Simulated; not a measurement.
Reactions of C$_{2}$H$_{5}$ClMg (`C[CH2][Mg][Cl]`).

Program: an electronic-structure code. Geometries: PBE0-D4/def2-TZVP. ΔE: electronic, gas phase. CCSD(T)/CBS is the MP2 limit (def2-TZVPP, def2-QZVPP) plus CCSD(T) − MP2 in def2-TZVPP, frozen cores. This one scheme is used for every species, atoms too. DFT in def2-TZVPP. No spin–orbit coupling; open shells (•) take unrestricted orbitals. Spin–orbit coupling would lower the free atoms: a little for C, Cl. For Br, Mg outer-core shells are correlated without core-valence functions, so the limit isn't a true one: a few kJ/mol of doubt a bond, and 10 to 20 or more in all where bonds break to atoms. Scalar relativity is left out up to krypton. One conformer a species, not always the lowest.

| reaction | CCSD(T)/CBS(def2) (kJ/mol) |
| --- | --- |
| `C[CH2][Mg][Cl]` + CH₃OH → `C[CH2][Mg][O]C` + HCl | ? |
| `C[CH2][Mg][Cl]` + `CBO` → `CBOC` + `[CH3][Mg][Cl]` | 27 |
| `C[CH2][Mg][Cl]` + NH₃ → `[NH2][Mg][Cl]` + `CC` | -84 |
| `C[CH2][Mg][Cl]` + `CCCS` → `CCCSC` + `[CH3][Mg][Cl]` | -20 |
| `C[CH2][Mg][Cl]` + NH₃ → `C[CH2][Mg][NH2]` + HCl | 150 |
| `C[CH2][Mg][Cl]` + `[SiH3]N[SiH3]` → `[SiH3][N]([SiH3])[Mg][Cl]` + `CC` | -126 |
| `C[CH2][Mg][Cl]` → 2 C• + Cl• + 5 H• + Mg (atom) | 3105 |
| `C[CH2][Mg][Cl]` + `OCF` → `CCOCF` + `[MgH][Cl]` | ? |
| `C[CH2][Mg][Cl]` + HBr → `C[CH2][Mg][Br]` + HCl | ? |
| `C[CH2][Mg][Cl]` + `O[SiH3]` → `[SiH3][O][Mg][Cl]` + `CC` | -185 |

(1) Fill in the missing values. (Best estimate.)

Largest T1 diagnostic: 0.012, for `CBOC`.

## Answers

(1) The program gave: `C[CH2][Mg][Cl]` + CH₃OH → `C[CH2][Mg][O]C` + HCl: +82.5 kJ/mol; `C[CH2][Mg][Cl]` + `OCF` → `CCOCF` + `[MgH][Cl]`: +42.1 kJ/mol; `C[CH2][Mg][Cl]` + HBr → `C[CH2][Mg][Br]` + HCl: -9.5 kJ/mol.

Wall-clock times of runs on species here (2 to 15 atoms): PBE0-D4/def2-TZVPP single point (22 runs), 0.2 to 5.5 s each; PBE0-D4/def2-TZVP vibrational analysis (21 runs), 1.5 s to 4.7 min each. They ran on 2 to 4 threads of various AMD EPYC, Arm Neoverse and Intel Xeon processors (where recorded). Some hosts were shared, so the times are rough. The program was a development build.
